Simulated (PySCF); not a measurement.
CH8FNSi2, SMILES CN([SiH3])[SiH2]F. Heavy atoms are numbered as in [SiH3:1][N:2]([CH3:3])[SiH2:4][F:5]. Hydrogens are named by the atom that carries them.

Geometry optimised at B3LYP-D3(BJ)/def2-SVP. This is a generated structure with no PubChem entry under its InChIKey; it may be hypothetical. One conformer was computed; it need not be the lowest.

These are PySCF with PBE/def2-TZVP values and carry that method's errors.

Atomic charges (e), one atom of each kind:

```
atom        meta-Löwdin         IAO  Löwdin  Mulliken
----------  -----------  ----------  ------  --------
Si1 (SiH3)         0.55  (withheld)    0.18      0.16
N2                -0.61  (withheld)   -0.10     -0.18
C3 (CH3)          -0.25  (withheld)   -0.34     -0.32
Si4 (SiH2)         0.94        1.10    0.08      0.42
F5                -0.50       -0.53   -0.01     -0.30
H on Si1          -0.10       -0.13   -0.04     -0.03
H on C3            0.12        0.15    0.12      0.13
H on Si4          -0.11  (withheld)   -0.04     -0.05
```

**Question.** What belongs in the gaps? (Estimate from the structure and the level; the computed values follow.)

**Answer.** 
- Si1 (SiH3), IAO: 0.69
- N2, IAO: -0.74
- C3 (CH3), IAO: -0.32
- H on Si4, IAO: -0.15

Computed Mayer and Wiberg (Löwdin basis) orders of the bonds:
```json
[
 {"bond": "Si1–N2", "Mayer": "1.11", "Wiberg": "1.30"},
 {"bond": "N2–C3", "Mayer": "0.96", "Wiberg": "1.32"},
 {"bond": "N2–Si4", "Mayer": "1.19", "Wiberg": "1.38"},
 {"bond": "Si4–F5", "Mayer": "1.13", "Wiberg": "1.72"}
]
```
